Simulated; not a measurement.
Reaction (redistribution): `CN([SiH2]O)[SiH2]Cl` + `CS[Si]Cl` → `CN([SiH2]Cl)[SiH2]Cl` + `CS[Si]O`

Program: an electronic-structure code. Geometries: PBE0-D4/def2-TZVP. ΔE: electronic, gas phase. CCSD(T)/CBS is the MP2 limit (def2-TZVPP, def2-QZVPP) plus CCSD(T) − MP2 in def2-TZVPP, frozen cores. This one scheme is used for every species. One conformer a species, not always the lowest.

```csv
species,HF/CBS(def2) energy (Eh)
`CN([SiH2]O)[SiH2]Cl`,-1209.51398
`CS[Si]Cl`,-1185.71069
`CN([SiH2]Cl)[SiH2]Cl`,-1593.56156
`CS[Si]O`,-801.66984
```

**Question.** Work out ΔE.

**Answer.** ΔE = (-1593.56156) + (-801.66984) − (-1209.51398) − (-1185.71069) = -0.00673 Eh = -4.2 kcal/mol. CCSD(T)/CBS gives -2.8 kcal/mol.

Largest T1 diagnostic among the species: 0.014.

In def2-TZVPP, CCSD(T) changes the Hartree–Fock value by +1.1 kcal/mol (the triples alone add +0.4 kcal/mol) and MP2 changes it by +0.8 kcal/mol. The D4 term adds +0.8 kcal/mol with B3LYP and +0.4 kcal/mol with PBE0; it sums over pairs of atoms, weighted by their polarisabilities, and B3LYP, whose exchange is more repulsive, gets the larger term.

B3LYP here is the variant with VWN-RPA as its local correlation; programs differ in this.

Wall times of runs on species here (7 to 14 atoms): PBE0-D4/def2-TZVPP single point (4 runs), 2.6 to 3 s each on 2 threads, plus one NVIDIA H100 GPU for 2 of the runs; PBE0-D4/def2-TZVP vibrational analysis, 1.7 min on 2 threads. The processor was AMD EPYC 7R13. The hosts and some GPUs were shared, so the times are rough. The program was a development build.
